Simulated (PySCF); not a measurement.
These 4 structures share the formula C6H13NO. Method: PBE0-D3(BJ)/def2-SVP geometry optimisation, gas phase (PySCF). Energies are electronic, without zero-point or thermal terms, for one conformer each. No frequencies were run at this level. Point groups hold within 0.08 Å.

Question: Order them by energy at this level, lowest first, and give relative energies in kcal/mol.
A. `[CH3:1][CH2:2][CH2:3][NH:4][C:5](=[O:6])[CH2:7][CH3:8]` with C1–C2–C3–N4 179°, C2–C3–N4–C5 108°, C3–N4–C5–O6 4°, N4–C5–C7–C8 -160°
B. `[CH3:1][CH2:2][CH2:3][CH2:4][NH:5][C:6]([CH3:7])=[O:8]` with C1–C2–C3–C4 -179°, C2–C3–C4–N5 62°, C3–C4–N5–C6 -110°, C4–N5–C6–C7 176°
C. `[CH3:1][CH2:2][CH2:3][C@H:4]([CH3:5])[C:6]([NH2:7])=[O:8]` with C1–C2–C3–C4 180°, C2–C3–C4–C5 -173°, C3–C4–C6–N7 -135°, C4–C6–N7–H 3° and -177°
D. `[CH3:1][CH2:2][CH2:3][CH2:4][C:5](=[O:6])[NH:7][CH3:8]` with C1–C2–C3–C4 180°, C2–C3–C4–C5 -174°, C3–C4–C5–O6 14°, C4–C5–N7–C8 -178° (N-methylvaleramide)

Answer: C (0.0), A (2.9), B (3.4), D (4.8).

Neighbours under 2.5 kcal/mol apart (CCCNC(=O)CC and CCCCNC(C)=O; CCCCNC(C)=O and CCCCC(=O)NC) can change places with a better method, another conformer or zero-point energy.

| SMILES | E (Eh) | E rel (kcal/mol) | dipole (D) | point group | A, B, C (MHz) |
| --- | --- | --- | --- | --- | --- |
| CCC[C@H](C)C(N)=O | -365.79435 | 0.0 | 3.51 | C1 | 2834, 1235, 1049 |
| CCCNC(=O)CC | -365.78978 | 2.9 | 3.48 | C1 | 6552, 787.8, 749.1 |
| CCCCNC(C)=O | -365.78891 | 3.4 | 3.53 | C1 | 3467, 993.4, 925.2 |
| CCCCC(=O)NC | -365.78665 | 4.8 | 3.50 | C1 | 7393, 729.8, 680.1 |

Question: As an exercise, what shares would exp(−E/RT) give at 500 K from these electronic energies alone (no entropy, no degeneracies)?

Answer: RT = 0.994 kcal/mol: CCC[C@H](C)C(N)=O 91.3 %, CCCNC(=O)CC 5.1 %, CCCCNC(C)=O 2.9 %, CCCCC(=O)NC 0.7 %.

Run times: 4 timed runs behind this (PBE0-D3(BJ)/def2-SVP geometry optimisation; inputs of 21 atoms) took 77 s to 1.9 min of wall time each, on one thread of Arm Neoverse V1 (where recorded). Some hosts were shared, so the times are rough.
